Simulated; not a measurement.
Values are calculated unless marked as measured or tabulated.
All-electron atom: Si6+ in [He] 2s2 2p3 3d1 (not the ground configuration).

Code: a radial shooting solver on a logarithmic mesh with Libxc functionals. Model: non-relativistic Kohn-Sham, PBEsol, spin-polarised, spherical densities, point nucleus; open shells are filled with parallel spins first.

Energy parts (eV):
| part | energy |
|---|---|
| total | -7214.778 |
| kinetic | 7208.030 |
| electron-nucleus | -15966.816 |
| Hartree | 1970.257 |
| exchange-correlation | -426.249 |

Orbitals (lengths in bohr, moments of r in powers of bohr; <r^-3> diverges for s and p1/2):
[
 {"orbital": "1s up", "occ.": "1", "eigenvalue (eV)": "-1977.547", "<r^-3>": "-", "<r^4>": "0.0007230"},
 {"orbital": "1s down", "occ.": "1", "eigenvalue (eV)": "-1970.885", "<r^-3>": "-", "<r^4>": "0.0007116"},
 {"orbital": "2s up", "occ.": "1", "eigenvalue (eV)": "-295.3419", "<r^-3>": "-", "<r^4>": "0.1765"},
 {"orbital": "2s down", "occ.": "1", "eigenvalue (eV)": "-281.4697", "<r^-3>": "-", "<r^4>": "0.1877"},
 {"orbital": "2p up", "occ.": "3", "eigenvalue (eV)": "-258.5463", "<r^-3>": "61.66", "<r^4>": "0.1430"},
 {"orbital": "2p down", "occ.": "0", "eigenvalue (eV)": "-242.8858", "<r^-3>": "59.77", "<r^4>": "0.1573"},
 {"orbital": "3d up", "occ.": "1", "eigenvalue (eV)": "-72.1699", "<r^-3>": "1.390", "<r^4>": "7.545"}
]

The highest occupied level is 3d up at -72.170 eV. The configuration is held as typed, so some empty levels lie below it. Spin moment in Bohr magnetons: 4. The spin density at the nucleus is -1.152 e/bohr^3 (1s -4.020, 2s 2.868), a Fermi contact field of -60.4 T. Summed over all electrons, <r^2> = 3.591 bohr^2, which gives a Langevin (diamagnetic) susceptibility term of -2.84 x 10^-6 cm^3/mol. The electron density at the nucleus is 1783 e/bohr^3. The density falls to 0.001 e/bohr^3 at r = 2.54 bohr.

Timing: the run behind this took 0.06 s of wall time on one thread (processor not recorded).
